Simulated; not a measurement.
Computed with an electronic-structure code on PBE0-D4/def2-TZVP structures; ΔE is electronic, products minus reactants. CCSD(T)/CBS is the MP2 limit (def2-TZVPP, def2-QZVPP) plus CCSD(T) − MP2 in def2-TZVPP, frozen cores. This one scheme is used for every species. DFT in def2-TZVPP. B3LYP here is the variant with VWN-RPA as its local correlation; programs differ in this. One conformer a species, not always the lowest.

Reaction (ligand exchange at the Si–C bond): `C=C(F)[SiH2]N` + `BO` → `BO[SiH2]N` + `C=CF`

```
          level  ΔE (kcal/mol)
        PBE0-D4          -22.9
       B3LYP-D4          -24.5
        ωB97X-V          -24.3
        ωB97M-V          -24.3
 MP2/def2-TZVPP          -25.1
CCSD/def2-TZVPP          -25.5
  HF/def2-QZVPP          -29.6
  MP2/CBS(def2)          -25.0
```

Q: What does CCSD(T)/CBS give? (Best estimate.)

A: Computed: -24.7 kcal/mol. The listed levels differ from it by 1.8, 0.2, 0.4, 0.4, -0.4, -0.8, -4.9, -0.3 kcal/mol.

Largest T1 diagnostic among the species: 0.014.

In def2-TZVPP, CCSD(T) changes the Hartree–Fock value by +4.4 kcal/mol (the triples alone add +0.7 kcal/mol) and MP2 changes it by +4.1 kcal/mol. From PBE to PBE0 (25 % exact exchange), in def2-TZVPP and without D4, ΔE moves by −1.5 kcal/mol.

CCSD(T)/CBS has its own doubt, a few kJ/mol and more with outer-core shells, so smaller differences from it don't rank the levels.

Wall times of runs on species here (5 to 11 atoms): PBE0-D4/def2-TZVPP single point (4 runs), 0.65 to 2.8 s each; wB97X-V/def2-TZVPP single point (4 runs), 2.3 to 8 s each; MP2/def2-QZVPP single point (3 runs), 5.5 to 19 s each; CCSD(T)/def2-TZVPP single point (4 runs), 2.5 s to 2.1 min each. They ran on 2 to 4 threads of Arm Neoverse V1 or Arm Neoverse V2 (where recorded). Some hosts were shared, so the times are rough. The program was a development build.
